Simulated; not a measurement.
Isolated molecules relaxed with PBE0-D4/def2-TZVP; ΔE leaves out vibrations. CBS: MP2 limit from def2 TZ/QZ plus the TZ coupled-cluster correction, frozen cores. DFT in def2-TZVPP. B3LYP here is the variant with VWN-RPA as its local correlation; programs differ in this. One conformer a species, not always the lowest.

Consider the formal exchange of groups at a B–Si bond: `B[SiH2]C=N` + `C[CH2][AlH][CH3]` → `[BH2][Al]([CH3])[CH2]C` + `N=C[SiH3]`.

| level | ΔE (kJ/mol) | difference from CCSD(T)/CBS |
| --- | --- | --- |
| PBE-D4 | 18.5 | 6.8 |
| r2SCAN-D4 | 18.2 | 6.5 |
| PBE0-D4 | 15.8 | 4.1 |
| B3LYP-D4 | 14.8 | 3.1 |
| ωB97X-V | 13.9 | 2.2 |
| ωB97M-V | 13.7 | 2.0 |
| B2PLYP | 13.2 | 1.5 |
| PBE | 17.7 | 6.0 |
| r2SCAN | 18.2 | 6.5 |
| PBE0 | 15.3 | 3.6 |
| B3LYP | 13.5 | 1.8 |
| HF/def2-TZVPP | 9.2 | -2.5 |
| MP2/def2-TZVPP | 12.8 | 1.1 |
| SCS-MP2/def2-TZVPP | 11.0 | -0.7 |
| CCSD/def2-TZVPP | 10.4 | -1.3 |
| CCSD(T)/def2-TZVPP | 11.3 | -0.4 |
| HF/def2-QZVPP | 9.2 | -2.5 |
| MP2/def2-QZVPP | 13.0 | 1.3 |
| SCS-MP2/def2-QZVPP | 11.3 | -0.4 |
| HF/CBS(def2) | 9.2 | -2.5 |
| MP2/CBS(def2) | 13.2 | 1.5 |
| CCSD/CBS(def2) | 10.8 | -0.9 |
| CCSD(T)/CBS | 11.7 | 0 |

Largest T1 diagnostic among the species: 0.014.

CCSD(T)/CBS has its own doubt, a few kJ/mol and more with outer-core shells, so smaller differences from it don't rank the levels.

Wall times of runs on species here (8 to 15 atoms): PBE-D4/def2-TZVPP single point (4 runs), 1.6 to 3.3 s each; r2SCAN-D4/def2-TZVPP single point (4 runs), 3 to 6 s each; MP2/def2-QZVPP single point (4 runs), 11 to 34 s each; PBE0-D4/def2-TZVP vibrational analysis (3 runs), 52 s to 2 min each. They ran on 2 to 4 threads of various Arm Neoverse and Intel Xeon processors. The hosts were shared, and the program was a development build.
